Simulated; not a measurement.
Task: All-electron atom: Pa27+ in [Kr] 4d10 4f14 5s2 5p2 (the NIST ground configuration). Calculated with a radial shooting solver on a logarithmic mesh with Libxc functionals: Dirac Kohn-Sham, relativistic LDA (MacDonald-Vosko exchange, VWN5 correlation), spin-unpolarised, spherical densities, finite nucleus; open shells fill j = l - 1/2 first; Fermi nuclear charge, rms radius 5.6995 fm. Some entries of the table are withheld. Estimate them.

| orbital | occ. | eigenvalue (hartree) | <1/r> (bohr^-1) | <r^2> (bohr^2) |
|---|---|---|---|---|
| 1s1/2 | 2 | -4133.682 | (1) | 0.0002730 |
| 2s1/2 | 2 | -791.1641 | 30.14 | 0.004023 |
| 2p1/2 | 2 | -764.7066 | 30.10 | 0.002776 |
| 2p3/2 | 4 | -633.4804 | 22.44 | 0.003937 |
| 3s1/2 | 2 | -218.2469 | 11.01 | 0.02593 |
| 3p1/2 | 2 | -206.0370 | 10.92 | 0.02328 |
| 3p3/2 | 4 | -175.7713 | 8.893 | 0.02937 |
| 3d3/2 | 4 | -156.0871 | 8.805 | 0.02201 |
| 3d5/2 | 6 | -149.8535 | 8.388 | 0.02363 |
| 4s1/2 | 2 | -73.68270 | 4.752 | 0.1192 |
| 4p1/2 | 2 | -68.14352 | 4.650 | 0.1186 |
| 4p3/2 | 4 | -60.14657 | 3.952 | 0.1451 |
| 4d3/2 | 4 | -51.20029 | 3.785 | 0.1433 |
| 4d5/2 | 6 | -49.69417 | 3.641 | 0.1514 |
| 4f5/2 | 6 | -37.88891 | 3.397 | 0.1409 |
| 4f7/2 | 8 | -37.48730 | 3.343 | 0.1446 |
| 5s1/2 | 2 | -33.65643 | 2.287 | 0.4494 |
| 5p1/2 | 2 | (2) | 2.208 | 0.4716 |
| 5p3/2 | 0 | (3) | 1.975 | 0.5501 |

Result: 
(1) 1s1/2 <1/r> (bohr^-1): 119.4
(2) 5p1/2 eigenvalue (hartree): -31.32818
(3) 5p3/2 eigenvalue (hartree): -28.91724

Cost: the calculation behind this took 0.12 s (wall time) on one thread (processor not recorded).
